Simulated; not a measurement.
Question: Species: Rg I. Configuration: [Rn] 5f14 6d10 7s1 (a chosen configuration; the ground configuration is not known). Method: Dirac Kohn-Sham, LDA (Slater exchange, VWN5 correlation), spin-unpolarised, spherical densities, finite nucleus; Fermi nuclear charge, rms radius 6.05 fm (estimated from 0.836 A^(1/3) + 0.57 fm); computed with a radial shooting solver on a logarithmic mesh with Libxc functionals.

Spin-orbit splittings of the eigenvalues, e(l+1/2) - e(l-1/2), with zeta = 2 splitting/(2l+1) and mean radii in bohr:

shell  occ.  splitting (eV)  zeta (eV)  <r> j=l-1/2  <r> j=l+1/2
2p        6           10290       6858      0.03188      0.04509
3p        6               ?          ?       0.1004       0.1239
3d       10           429.4      171.7       0.1056       0.1121
4p        6           703.9      469.3       0.2285       0.2717
4d       10           114.9      45.95       0.2631       0.2747
4f       14           33.67      9.619       0.2540       0.2594
5p        6           200.7      133.8       0.4695       0.5553
5d       10           28.56      11.42       0.5888       0.6148
5f       14           5.838      1.668       0.7235       0.7414
6p        6           40.18      26.79        1.022        1.266
6d       10           2.749      1.100        1.760        1.943

Estimate the 3p splitting.

Answer: 2481 eV (zeta = 1654 eV).

The run behind this took 0.2 s (wall time) on one thread (processor not recorded).
